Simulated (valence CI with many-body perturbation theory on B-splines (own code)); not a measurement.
## Energy levels of Fm⁸⁶⁺

Computed by valence CI with perturbative core correlation (CI+MBPT): four valence electrons over a frozen Dirac-Fock core [Ne], radial functions for each j: 11 s, 11 p, 9 d, 7 f, 5 g, 2 h, 1 i, with the one-electron correlation potential Σ1, the two-electron term Σ2, the three-electron term Σ3, Breit, model QED; selected CI, second order for the rest (own B-spline code, finite nucleus).

No measured spectrum was set against this ion. As an estimate, large intervals hold to a few tenths of a per cent, small ones and those within an open d or f shell to about a per cent.

Levels 46 to 77 of 77, with energies above the lowest level, (3s^2 3p1/2^2) J=0. "Leading %" is the weight of the configuration and term that name the level; weights of strongly mixed levels are sums over their largest components and can fall short. In the jj column 3d3/2^4 stands for four electrons in 3d with j = 3/2. Lifetimes count E1, E2, E3, M1 and M2 decay at the calculated energies, and are blank where another channel may lead or the interval is too uncertain; long ones can be off by a factor of two.

```
No.  Configuration  Term  J  E (eV)  Leading %    Second component  Lifetime                    Leading jj
 46        3s2.3d2    3F  2  3940.4         34   16 % 3s.3p2.3d 3F   7.62 fs           3s^2 3d3/2^2 (49 %)
 47        3s2.3d2    3P  0  3977.2         36   31 % 3s.3p2.3d 3P   6.95 fs           3s^2 3d3/2^2 (56 %)
 48      3s.3p2.3d    5D  4  4086.9         46   35 % 3s.3p2.3d 5F   4.65 ps   3s 3p1/2 3p3/2 3d5/2 (99 %)
 49      3s.3p.3d2   5G°  2  4088.1         30  23 % 3s.3p.3d2 3F°    546 fs       3s 3p1/2 3d3/2^2 (69 %)
 50         3p3.3d   3P°  0  4117.4         44     15 % 3p3.3d 5D°    229 fs    3p1/2^2 3p3/2 3d3/2 (68 %)
 51      3s.3p2.3d    3P  2  4117.7         34   17 % 3s.3p2.3d 5P    174 fs   3s 3p1/2 3p3/2 3d5/2 (96 %)
 52      3s.3p2.3d    3G  5  4120.1         64   36 % 3s.3p2.3d 5F   20.5 ps  3s 3p1/2 3p3/2 3d5/2 (100 %)
 53      3s.3p.3d2   5G°  3  4121.8         13  12 % 3s.3p.3d2 3G°    623 fs       3s 3p1/2 3d3/2^2 (64 %)
 54      3s.3p.3d2   5G°  2  4123.2         22     13 % 3p3.3d 3D°   57.2 fs    3p1/2^2 3p3/2 3d3/2 (51 %)
 55         3p3.3d   3D°  1  4129.5         28     22 % 3p3.3d 3P°   94.4 fs    3p1/2^2 3p3/2 3d3/2 (82 %)
 56      3s.3p2.3d    3F  3  4130.9         37   34 % 3s.3p2.3d 5P    424 fs   3s 3p1/2 3p3/2 3d5/2 (99 %)
 57      3s.3p2.3d    3D  3  4146.3         59   14 % 3s.3p2.3d 3F    179 fs   3s 3p1/2 3p3/2 3d5/2 (96 %)
 58         3p3.3d   3F°  3  4147.1         17     14 % 3p3.3d 3G°   22.9 fs    3p1/2^2 3p3/2 3d3/2 (63 %)
 59      3s.3p2.3d    3P  1  4150.4         32   28 % 3s.3p2.3d 3D    394 fs   3s 3p1/2 3p3/2 3d5/2 (99 %)
 60      3s.3p2.3d    3F  4  4152.9         41   32 % 3s.3p2.3d 1G    271 fs   3s 3p1/2 3p3/2 3d5/2 (95 %)
 61      3s.3p2.3d    1D  2  4158.4         34   16 % 3s.3p2.3d 3P    117 fs   3s 3p1/2 3p3/2 3d5/2 (97 %)
 62      3s.3p2.3d    3D  3  4166.4         31     16 % 3s2.3d2 3F   41.0 fs   3s 3p1/2 3p3/2 3d5/2 (83 %)
 63      3s.3p2.3d    3F  4  4169.7         48   22 % 3s.3p2.3d 3G   69.3 fs   3s 3p1/2 3p3/2 3d5/2 (84 %)
 64      3s.3p2.3d    3P  1  4173.7         19   17 % 3s.3p2.3d 1P   90.5 fs   3s 3p1/2 3p3/2 3d5/2 (83 %)
 65      3s.3p.3d2   3D°  1  4186.9         35  23 % 3s.3p.3d2 5F°   18.2 fs       3s 3p1/2 3d3/2^2 (97 %)
 66      3s.3p.3d2   3P°  0  4188.9         35  31 % 3s.3p.3d2 5D°   15.1 fs       3s 3p1/2 3d3/2^2 (68 %)
 67        3s2.3d2    3P  2  4191.1         14   14 % 3s.3p2.3d 3D    132 fs   3s 3p1/2 3p3/2 3d5/2 (70 %)
 68      3s.3p2.3d    3F  3  4192.9         21   20 % 3s.3p2.3d 1F   32.1 fs   3s 3p1/2 3p3/2 3d5/2 (81 %)
 69      3s.3p2.3d    3D  1  4193.1         27   23 % 3s.3p2.3d 3S    204 fs   3s 3p1/2 3p3/2 3d5/2 (91 %)
 70      3s.3p2.3d    3P  0  4196.6         53   41 % 3s.3p2.3d 1S    187 fs   3s 3p1/2 3p3/2 3d5/2 (96 %)
 71      3s.3p.3d2   3P°  1  4198.8         24  21 % 3s.3p.3d2 3D°   15.2 fs       3s 3p1/2 3d3/2^2 (85 %)
 72      3s.3p.3d2   3D°  2  4203.9         15  14 % 3s.3p.3d2 5F°   11.2 fs       3s 3p1/2 3d3/2^2 (82 %)
 73      3s.3p2.3d    3D  2  4209.5         33   27 % 3s.3p2.3d 3P   20.4 fs   3s 3p1/2 3p3/2 3d5/2 (99 %)
 74        3s2.3d2    3F  3  4243.8         60   13 % 3s.3p2.3d 3F   13.1 fs       3s^2 3d3/2 3d5/2 (60 %)
 75        3s2.3d2    1G  4  4254.0         61     18 % 3s2.3d2 3F   15.9 fs       3s^2 3d3/2 3d5/2 (80 %)
 76        3s2.3d2    3P  2  4256.7         34     17 % 3s2.3d2 1D   12.9 fs       3s^2 3d3/2 3d5/2 (67 %)
 77        3s2.3d2    3P  1  4263.0         74   10 % 3s.3p2.3d 3P   13.6 fs       3s^2 3d3/2 3d5/2 (74 %)
```

Time and hardware: the calculation behind this took 3 min of wall time on one thread of Arm Neoverse V2. The host was shared with other jobs, which can slow a run.
